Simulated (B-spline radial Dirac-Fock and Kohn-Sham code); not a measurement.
## How core holes in Md⁷⁺ decay

System: mendelevium as Md⁷⁺, [Rn] 5f8.

Input of the calculation (task.json; shells as n, l, electrons):

```json
{"items": [{
  "Z": 101,
  "q": 7,
  "cfg": [[1, 0, 2], [2, 0, 2], [2, 1, 6], [3, 0, 2], [3, 1, 6], [3, 2, 10], [4, 0, 2], [4, 1, 6], [4, 2, 10], [4, 3, 14], [5, 0, 2], [5, 1, 6], [5, 2, 10], [5, 3, 8], [6, 0, 2], [6, 1, 6]],
  "A": 258,
  "rrms": 5.8921,
  "do": ["binding", "quiet", "decay"],
  "holes": ["K", "L1", "L2", "L3", "M1", "M2", "M3", "M4", "M5", "N1", "N2", "N3", "N4", "N5", "N6", "N7"]
}]}
```

Command: `python xray_run.py task.json out`

These are calculated numbers from a B-spline atomic structure program; the model is one-electron (LDA, Dirac) transition rates at Dirac-Fock energies.

Partial widths are in eV. Coster-Kronig decay leaves a hole in the same principal shell; its rates are the weakest part of the model, often 1.5 to 2.5 times too large and more for N holes. Holes without an open Auger channel, or with an unreliable SCF state, are not listed.

| hole | radiative | Auger | Coster-Kronig | total | fluorescence yield | lifetime (fs) |
| --- | --- | --- | --- | --- | --- | --- |
| K | 132 | 2.48 | 0 | 134 | 0.982 | 0.00491 |
| L1 | 4.01 | 2.39 | 11.3 | 17.7 | 0.227 | 0.0372 |
| L2 | 6.76 | 3.17 | 2.65 | 12.6 | 0.537 | 0.0523 |
| L3 | 5.53 | 5.12 | 0 | 10.7 | 0.519 | 0.0618 |
| M1 | 0.212 | 1.89 | 17.7 | 19.8 | 0.0107 | 0.0333 |
| M2 | 0.219 | 1.98 | 13.8 | 16.0 | 0.0137 | 0.0411 |
| M3 | 0.247 | 3.00 | 9.02 | 12.3 | 0.0202 | 0.0536 |
| M4 | 0.336 | 4.12 | 0.197 | 4.66 | 0.0722 | 0.141 |
| M5 | 0.307 | 4.46 | 0 | 4.77 | 0.0644 | 0.138 |
| N1 | 0.0151 | 0.625 | 11.2 | 11.8 | 0.00128 | 0.0557 |
| N2 | 0.0175 | 0.674 | 8.09 | 8.78 | 0.00200 | 0.0750 |
| N3 | 0.0119 | 0.791 | 7.61 | 8.41 | 0.00141 | 0.0782 |
| N4 | 0.00797 | 0.918 | 4.54 | 5.47 | 0.00146 | 0.120 |
| N5 | 0.00613 | 1.04 | 4.96 | 6.01 | ? | ? |
| N6 | 0.000299 | 0.659 | 0 | 0.660 | 0.000453 | 0.998 |
| N7 | 0.000264 | 0.720 | 0 | 0.720 | 0.000366 | 0.914 |

Question: What are the fluorescence yield and the lifetime of the N5 hole?

Answer: The yield is the radiative width over the total, 0.00102, and the lifetime is ħ/Γ = 0.110 fs.
